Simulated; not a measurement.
Reaction (substitution at a C–Si bond): `C[SiH]([AlH2])Cl` + `CO[SiH](F)S` → `CO[SiH](F)SC` + `[AlH2][SiH2]Cl`

Computed with an electronic-structure code on PBE0-D4/def2-TZVP structures; ΔE is electronic, products minus reactants. CBS: MP2 limit from def2 TZ/QZ plus the TZ coupled-cluster correction, frozen cores. Functionals use def2-TZVPP. B3LYP here is the variant with VWN-RPA as its local correlation; programs differ in this. One conformer a species, not always the lowest.

```
             level  ΔE (kJ/mol)  difference from CCSD(T)/CBS
         r2SCAN-D4         54.7                          1.3
           PBE0-D4         52.6                         -0.8
           ωB97X-V         51.9                         -1.5
           ωB97M-V         54.8                          1.4
            B2PLYP         53.2                         -0.2
             B3LYP         51.9                         -1.5
     HF/def2-TZVPP         51.2                         -2.2
CCSD(T)/def2-TZVPP         55.1                          1.7
     MP2/CBS(def2)         54.4                          1.0
    CCSD/CBS(def2)         54.0                          0.6
       CCSD(T)/CBS         53.4                            0
```

Largest T1 diagnostic among the species: 0.012.

In def2-TZVPP, CCSD(T) changes the Hartree–Fock value by +3.9 kJ/mol (the triples alone add −0.6 kJ/mol) and MP2 changes it by +4.9 kJ/mol.

CCSD(T)/CBS has its own doubt, a few kJ/mol and more with outer-core shells, so smaller differences from it don't rank the levels.

Wall-clock times of runs on species here (7 to 13 atoms): PBE0-D4/def2-TZVPP single point (4 runs), 2.6 to 5.5 s each on 2 to 4 threads, plus one NVIDIA H100 GPU for one of the runs; PBE0-D4/def2-TZVP vibrational analysis (3 runs), 69 s to 3.5 min each on 2 to 4 threads. They ran on various AMD EPYC, Arm Neoverse and Intel Xeon processors. The hosts and some GPUs were shared, and the program was a development build.
